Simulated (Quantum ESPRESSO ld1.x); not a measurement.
Results of a calculation; reference values are marked as such.
Cm79+, configuration [Ne] 3s2 3p5. Level of theory: scalar-relativistic Kohn-Sham, LDA (Slater exchange, VWN5 correlation), spin-polarised, spherical densities, point nucleus; open shells are filled with parallel spins first (ld1.x of Quantum ESPRESSO 7.5).

Unscreened Slater integrals over Kohn-Sham orbitals (eV). They are taken over the spin-up orbitals. Empty in this configuration: 3d.

integral    value
F0(3p,3p)  183.43
F2(3p,3p)  90.980
F0(3p,3s)  184.79
G1(3p,3s)  120.09
F0(3p,2p)  243.24
F2(3p,2p)  63.231
G0(3p,2p)  25.782
G2(3p,2p)  28.522
F0(3p,3d)  191.51
F2(3p,3d)  91.623
G1(3p,3d)  96.423
G3(3p,3d)  65.075
F0(3s,3s)  186.64
F0(3s,2p)  243.14
G1(3s,2p)  26.232
F0(3s,3d)  193.69
G2(3s,3d)  79.827
F0(2p,2p)  495.05
F2(2p,2p)  232.19
F0(2p,3d)  259.73
F2(2p,3d)  80.169
G1(2p,3d)  76.607
G3(2p,3d)  44.122
F0(3d,3d)  206.15
F2(3d,3d)  107.05
F4(3d,3d)  69.384

Derived for the open shells (J is the average intra-shell exchange parameter used in DFT+U). 3p: J = F2/5 = 18.20 eV.

Cost: the run behind this took 0.62 s of wall time on one thread (processor not recorded).
